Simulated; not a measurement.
Reaction (redistribution): `[OH][Al]([OH])[OH]` + `[SiH3]OCS` → `[OH][AlH][OH]` + `O[SiH2]OCS`

Gas-phase electronic energies from the program, PBE0-D4/def2-TZVP geometries. CCSD(T)/CBS is the MP2 limit (def2-TZVPP, def2-QZVPP) plus CCSD(T) − MP2 in def2-TZVPP, frozen cores. This one scheme is used for every species. DFT in def2-TZVPP. One conformer a species, not always the lowest.

```tsv
level	ΔE (kJ/mol)
r2SCAN-D4	10.0
B2PLYP	14.3
HF/def2-TZVPP	17.7
MP2/def2-TZVPP	13.3
SCS-MP2/def2-TZVPP	15.0
CCSD(T)/def2-TZVPP	13.2
HF/CBS(def2)	18.1
MP2/CBS(def2)	12.2
```

Problem. What does CCSD(T)/CBS give? (Estimate.)

Solution. Computed: +12.1 kJ/mol. The listed levels differ from it by -2.1, 2.2, 5.6, 1.2, 2.9, 1.1, 6.0, 0.1 kJ/mol.

Largest T1 diagnostic among the species: 0.012.

The D4 term adds −4.9 kJ/mol with B3LYP and −2.6 kJ/mol with PBE0; it sums over pairs of atoms, weighted by their polarisabilities, and B3LYP, whose exchange is more repulsive, gets the larger term. In def2-TZVPP, CCSD(T) changes the Hartree–Fock value by −4.5 kJ/mol (the triples alone add −2.2 kJ/mol) and MP2 changes it by −4.4 kJ/mol.

B3LYP here is the variant with VWN-RPA as its local correlation; programs differ in this.

CCSD(T)/CBS has its own doubt, a few kJ/mol and more with outer-core shells, so smaller differences from it don't rank the levels.

Wall-clock times of runs on species here (6 to 11 atoms): PBE0-D4/def2-TZVPP single point (4 runs), 0.45 to 3.5 s each; CCSD(T)/def2-TZVPP single point (4 runs), 2.7 s to 3.1 min each. They ran on 2 to 4 threads of various Arm Neoverse and Intel Xeon processors. The hosts were shared, so the times are rough. The program was a development build.
